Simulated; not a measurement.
Values are calculated unless marked as measured or tabulated.
Species: Fr51+. Configuration: [Kr]. Code: a radial shooting solver on a logarithmic mesh with Libxc functionals. Model: scalar-relativistic Kohn-Sham, LDA (Slater exchange, VWN5 correlation), spin-polarised, spherical densities, finite nucleus; Fermi nuclear charge, rms radius 5.6951 fm.

Normalised radial functions P(r) = r R(r), r in bohr:

r,3d,4p,4d
0.00169,0.0003,0.0237,0.0002
0.001905,0.0005,0.0287,0.0003
0.002148,0.0006,0.0349,0.0004
0.002403,0.0008,0.0417,0.0006
0.002709,0.0012,0.0505,0.0008
0.003055,0.0016,0.0611,0.0011
0.003444,0.0022,0.0738,0.0015
0.003883,0.0030,0.0891,0.0020
0.004378,0.0041,0.1073,0.0027
0.004936,0.0057,0.1290,0.0038
0.005566,0.0078,0.1546,0.0052
0.006225,0.0104,0.1827,0.0069
0.007019,0.0142,0.2177,0.0095
0.007914,0.0195,0.2584,0.0130
0.008923,0.0265,0.3052,0.0177
0.01006,0.0361,0.3584,0.0240
0.01134,0.0490,0.4182,0.0326
0.01279,0.0662,0.4842,0.0440
0.01442,0.0890,0.5556,0.0591
0.01613,0.1169,0.6256,0.0776
0.01819,0.1558,0.7020,0.1032
0.0205,0.2063,0.7760,0.1364
0.02312,0.2712,0.8428,0.1788
0.02607,0.3536,0.8959,0.2324
0.02939,0.4569,0.9271,0.2991
0.03314,0.5842,0.9274,0.3805
0.03736,0.7384,0.8868,0.4777
0.04179,0.9080,0.8038,0.5827
0.04712,1.1174,0.6593,0.7090
0.05312,1.3529,0.4535,0.8457
0.0599,1.6086,0.1888,0.9856
0.06753,1.8742,-0.1239,1.1177
0.07614,2.1350,-0.4630,1.2268
0.08585,2.3719,-0.7956,1.2937
0.0968,2.5625,-1.0785,1.2966
0.1083,2.6785,-1.2547,1.2221
0.1221,2.7172,-1.3044,1.0423
0.1376,2.6538,-1.1747,0.7495
0.1552,2.4850,-0.8516,0.3475
0.175,2.2202,-0.3532,-0.1415
0.1973,1.8825,0.2659,-0.6753
0.2224,1.5055,0.9182,-1.1943
0.2508,1.1278,1.4986,-1.6299
0.2805,0.8062,1.8877,-1.9047
0.3163,0.5198,2.0766,-2.0168
0.3566,0.3057,2.0137,-1.9307
0.4021,0.1621,1.7402,-1.6760
0.4533,0.0765,1.3419,-1.3161
0.5111,0.0316,0.9195,-0.9290
0.5763,0.0113,0.5554,-0.5844
0.6498,0.0034,0.2926,-0.3238
0.7268,0.0009,0.1405,-0.1645
0.8195,0.0002,0.0545,-0.0686
0.9239,0.0000,0.0176,-0.0240
1.042,0.0000,0.0046,-0.0069

3d: eigenvalue -5619.3 eV, 0 radial nodes, <r> = 0.145 bohr, 90 % of the charge inside 0.224 bohr. 4p: eigenvalue -3082.2 eV, 2 radial nodes at r = 0.0645, 0.188 bohr, <r> = 0.329 bohr, 90 % of the charge inside 0.469 bohr. 4d (empty): eigenvalue -2789.4 eV, 1 radial node at r = 0.169 bohr, <r> = 0.326 bohr, 90 % of the charge inside 0.473 bohr.

Timing: the calculation behind this took 0.2 s on one thread (processor not recorded).
